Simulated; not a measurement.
All-electron atom: Pa III in [Rn] 5f1 6d2 (not the ground configuration). Calculated with a radial shooting solver on a logarithmic mesh with Libxc functionals: scalar-relativistic Kohn-Sham, BLYP, spin-polarised, spherical densities, finite nucleus; open shells are filled with parallel spins first (spin-orbit coupling, left out, can overturn this in heavy ions); Fermi nuclear charge, rms radius 5.6995 fm.

Normalised radial functions P(r) = r R(r), r in bohr:

```
   r/bohr * 6p down, o 5f down, + 6d up (the largest magnitude, 0.866, reaches the edge; | marks zero, & curves that meet)
 0.002997                             &
 0.004767                             &*
 0.007581                             &*
  0.01196                             &  *
  0.01902                             &   *
  0.03026                             o+   *
  0.04812                             |o &
  0.07653                         *   | o +
   0.1207                      *      |  +   o
    0.192                          +  |  *        o
   0.3054                       +     |        * o
   0.4857                    *     o  |   +
   0.7725       o            *        |         +
    1.219  o                     +    |                   *
    1.939         + o                 |                        *
    3.083           +          o      |        *
    4.903                       +    o|*
    7.798                            +&
```

6p down: eigenvalue -36.537 eV, 4 radial nodes at r = 0.0604, 0.172, 0.396, 0.903 bohr, <r> = 1.81 bohr, 90 % of the charge inside 2.61 bohr. 5f down (empty): eigenvalue -17.439 eV, 1 radial node at r = 0.448 bohr, <r> = 1.45 bohr, 90 % of the charge inside 2.33 bohr. 6d up: eigenvalue -15.544 eV, 3 radial nodes at r = 0.157, 0.422, 1.09 bohr, <r> = 2.69 bohr, 90 % of the charge inside 3.98 bohr.

Cost: the run behind this took 0.41 s (wall time) on one thread (processor not recorded).
